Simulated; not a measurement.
Calculated with an electronic-structure code (gas phase, PBE0-D4/def2-TZVP geometries, no zero-point term in ΔE). CCSD(T)/CBS adds triple-zeta CCSD(T) − MP2 to the extrapolated MP2 energy (def2 sets, frozen cores). This one scheme is used for every species. Functionals use def2-TZVPP. HSE06 is defined as in plane-wave codes. Each species was taken in one conformer, which may not be the lowest.

Reaction (substitution at a C–Al bond): `C[CH](C)[AlH][NH2]` + CH₃OH → `COC(C)C` + `[NH2][AlH2]`

```
         level  ΔE (kJ/mol)
   LDA (SPW92)         20.9
       ωB97X-V         24.0
        B2PLYP         28.2
          BLYP         27.8
         HSE06         32.5
         BHLYP         23.2
   HF/def2-SVP          9.0
CCSD/CBS(def2)         31.6
```

(1) What does CCSD(T)/CBS give? (Best estimate.)

Largest T1 diagnostic among the species: 0.011.

## Answers

(1) The program gave: +32.1 kJ/mol. The listed levels differ from it by -11.2, -8.1, -3.9, -4.3, 0.4, -8.9, -23.1, -0.5 kJ/mol.

From BLYP to BHLYP (50 % exact exchange), in def2-TZVPP and without D4, ΔE moves by −4.6 kJ/mol. Leaving LDA and LC-ωPBE aside and taking each functional with its dispersion term where it has one, the values, not all of them listed here, spread over 19.1 kJ/mol, from B97M-V to HSE06-D4. LDA lies −11.6 kJ/mol from PBE without D4.

CCSD(T)/CBS has its own doubt, a few kJ/mol and more with outer-core shells, so smaller differences from it don't rank the levels.

Wall times of runs on species here (6 to 15 atoms): PBE0-D4/def2-TZVPP single point (4 runs), 1.2 to 7 s each on 2 to 4 threads, plus one NVIDIA H100 GPU for one of the runs; PBE0-D4/def2-TZVP vibrational analysis (4 runs), 29 s to 3.3 min each on 2 to 4 threads, plus one NVIDIA H100 GPU for one of the runs. They ran on AMD EPYC 7R13 or Arm Neoverse V2 (where recorded). Some hosts and some GPUs were shared, so the times are rough. The program was a development build.
